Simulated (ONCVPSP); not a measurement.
Logarithmic derivatives: Th, ONCV

| Property | Result |
| --- | --- |
| Element | Th |
| Generator | ONCVPSP 4.0.1 |
| Type | optimised norm-conserving Vanderbilt (ONCV) |
| Functional | PBE |
| Relativity | scalar-relativistic |
| Frozen core | [Xe] 4f14 5d10 6s2 |
| Valence charge | 10 |
| Reference configuration | 6p6 6d2 7s2 |
| Partial waves | 7s: rc 3.85 bohr, ncon 3, nbas 6, qcut 1.5 1/bohr, 2 projectors, debl 1.2 Ha; 6p: rc 2.55 bohr, ncon 4, nbas 7, qcut 4.2 1/bohr, 1 projector; 6d: rc 4.00 bohr, ncon 4, nbas 9, qcut 3.3 1/bohr, 2 projectors, debl 2.5 Ha; f scattering state at 0.13 Ha: rc 4.15 bohr, ncon 4, nbas 7, qcut 2.6 1/bohr, 2 projectors, debl 1.3 Ha |
| Local potential | polynomial inside 2.10 bohr (lpopt 5, dvloc0 0 Ha) |
| Core correction | none |

In the f channel the program set the typed energies aside and used -0.140, 1.160 Ha.

The phase is arctan(r·R′/R) of the radial function R(r), unwrapped; energies in Ha, scanned from -2 to 5 Ha. A pole is an energy at which the radial function vanishes at the test radius. The pseudo phase is shifted by a multiple of π to meet the all-electron one at the reference energy, and phase errors are pseudo minus all-electron; the curves can meet again beyond the range given. Levels narrower than the energy grid can be missing from the lists of poles. n/a: not evaluated, since a narrow level or a reset projector energy made the automatic matching unsafe.

```
channel  radius (bohr)  reference energy (Ha)      poles, all-electron            poles, pseudo  unbroken range about the reference energy with phases within 0.05 rad  phase error 1 Ha above the reference energy (rad)
      s           3.92                  -0.16               0.32, 2.47         0.31, 1.67, 3.04                                                                    n/a                                                n/a
      p           2.59                  -0.86              -0.48, 3.79              -0.49, 1.72                                                              below 0.1                                             -0.049
      d           4.06                  -0.11         0.03, 1.49, 3.82         0.03, 1.51, 4.07                                                              below 0.4                                             +0.021
      f           4.21                  -0.14  -0.12, 0.90, 2.48, 4.75  -0.12, 0.91, 2.42, 4.67                                                              below 0.2                                             +0.005
```

Note: ghosts flagged at negative energy: s at -34.0 eV; GHOST(+) flagged for s at 47.7 eV, d at 205.6 eV. A true bound ghost makes a file unfit for plane-wave use.

Phases in the f channel:

| E (Ha) | all-electron | pseudo |
| --- | --- | --- |
| -1.98 | 1.440 | 1.438 |
| -1.80 | 1.433 | 1.431 |
| -1.62 | 1.425 | 1.423 |
| -1.44 | 1.415 | 1.414 |
| -1.26 | 1.404 | 1.402 |
| -1.08 | 1.390 | 1.388 |
| -0.90 | 1.371 | 1.369 |
| -0.72 | 1.346 | 1.344 |
| -0.54 | 1.309 | 1.306 |
| -0.36 | 1.244 | 1.241 |
| -0.18 | 0.853 | 0.849 |
| 0.00 | -2.007 | -2.004 |
| 0.18 | -2.528 | -2.487 |
| 0.36 | -3.893 | -3.809 |
| 0.54 | -4.438 | -4.412 |
| 0.72 | -4.614 | -4.603 |
| 0.90 | -4.713 | -4.709 |
| 1.08 | -4.800 | -4.800 |
| 1.26 | -4.930 | -4.928 |
| 1.44 | -5.370 | -5.299 |
| 1.62 | -7.210 | -6.999 |
| 1.80 | -7.621 | -7.564 |
| 1.98 | -7.733 | -7.706 |
| 2.16 | -7.790 | -7.777 |
| 2.34 | -7.829 | -7.830 |
| 2.52 | -7.861 | -7.885 |
| 2.70 | -7.894 | -7.977 |
| 2.88 | -7.933 | -8.357 |
| 3.06 | -7.993 | -10.530 |
| 3.24 | -8.125 | -10.806 |
| 3.42 | -8.810 | -10.878 |
| 3.60 | -10.540 | -10.914 |
| 3.78 | -10.798 | -10.937 |
| 3.96 | -10.880 | -10.954 |
| 4.14 | -10.922 | -10.967 |
| 4.32 | -10.949 | -10.978 |
| 4.50 | -10.970 | -10.987 |
| 4.68 | -10.989 | -10.996 |
| 4.86 | -11.005 | -11.004 |

The ONCVPSP run behind this took 4.6 s on one thread (processor not recorded).
